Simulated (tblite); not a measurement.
Species: C6H9O (doublet state).
Atom-mapped SMILES: `[CH3:1][O:2][C:3]1=[CH:4][CH:5][CH2:6][CH2:7]1` (hydrogens: H8, H9, H10 on C1; H11 on C4; H12 on C5; H13, H14 on C6; H15, H16 on C7)
Bond orders are those of one Lewis drawing.

Computed with GFN2-xTB (tblite), gas phase: L-BFGS steps from a force-field or distance-geometry start until the largest atomic force falls under 0.01 eV/Å.

Step 0: E = -583.1259 eV
```
atom  x, y, z in Å  |  force x, y, z in eV/Å
C1      2.5494   -0.2951    0.6203   -0.282   0.607   0.165
O2      1.5432    0.7057    0.3823    0.861  -0.566   0.257
C3      0.3106    0.2393    0.0826    0.331   1.838   0.013
C4     -0.1542   -1.0027   -0.0594   -1.943  -2.092  -0.402
C5     -1.5452   -0.9963   -0.3846    1.438  -0.059   0.265
C6     -2.0146    0.4228   -0.4881   -0.041  -0.237   0.272
C7     -0.7670    1.2671   -0.1720   -0.146   0.046   0.373
H8      3.4854    0.2221    0.8634   -0.317   0.066  -0.116
H9      2.2782   -0.9274    1.4757   -0.064   0.043  -0.190
H10     2.6988   -0.8996   -0.2718   -0.033  -0.127  -0.063
H11     0.4066   -1.9237    0.0723   -0.162   0.272  -0.055
H12    -2.1544   -1.8744   -0.5521    0.171   0.352   0.053
H13    -2.8166    0.6183    0.2445    0.091  -0.012  -0.348
H14    -2.3842    0.6415   -1.4919   -0.197   0.012   0.040
H15    -0.5099    1.9221   -1.0085    0.090   0.015   0.169
H16    -0.9335    1.8893    0.7291    0.204  -0.157  -0.433
```

**Question.** Estimate the geometry and energy of step 1. (The exact step hangs on the optimiser's Hessian estimate; all steps are aligned on step 0, rigid shifts and turns removed.)

**Answer.** E = -583.2232 eV, largest force 1.045 eV/Å
```
atom  x, y, z in Å  |  force x, y, z in eV/Å
C1      2.5453   -0.2864    0.6227   -0.089  -0.010  -0.037
O2      1.5555    0.6976    0.3860    0.564   0.056   0.191
C3      0.3153    0.2655    0.0828   -0.507  -0.894  -0.188
C4     -0.1820   -1.0326   -0.0651    0.026   0.799   0.095
C5     -1.5247   -0.9972   -0.3808   -0.041  -0.310  -0.063
C6     -2.0152    0.4194   -0.4842    0.189  -0.188   0.063
C7     -0.7691    1.2677   -0.1666   -0.066   0.141   0.016
H8      3.4809    0.2230    0.8617   -0.176   0.139  -0.066
H9      2.2772   -0.9268    1.4730   -0.058   0.019  -0.130
H10     2.6984   -0.9014   -0.2727   -0.040  -0.021   0.098
H11     0.4042   -1.9199    0.0715   -0.023  -0.141  -0.026
H12    -2.1519   -1.8694   -0.5514    0.227   0.435   0.069
H13    -2.8153    0.6181    0.2395   -0.002  -0.054  -0.203
H14    -2.3870    0.6417   -1.4913   -0.109  -0.066   0.153
H15    -0.5086    1.9224   -1.0061    0.013   0.032   0.180
H16    -0.9306    1.8870    0.7229    0.093   0.061  -0.152
```

The energy changes by -0.0973 eV. The first-order estimate −F·Δx gives -0.2392 eV and the mean of the old and new forces, exact on a quadratic surface, -0.1013 eV. The step makes an angle of 0° with the force vector and moves no atom by more than 0.041 Å.

The cost below is that of the whole relaxation. Time: under 0.1 s. Hardware: one thread, Arm Neoverse V2 (aarch64), shared host with 32 logical CPUs at a one-minute load of 12.
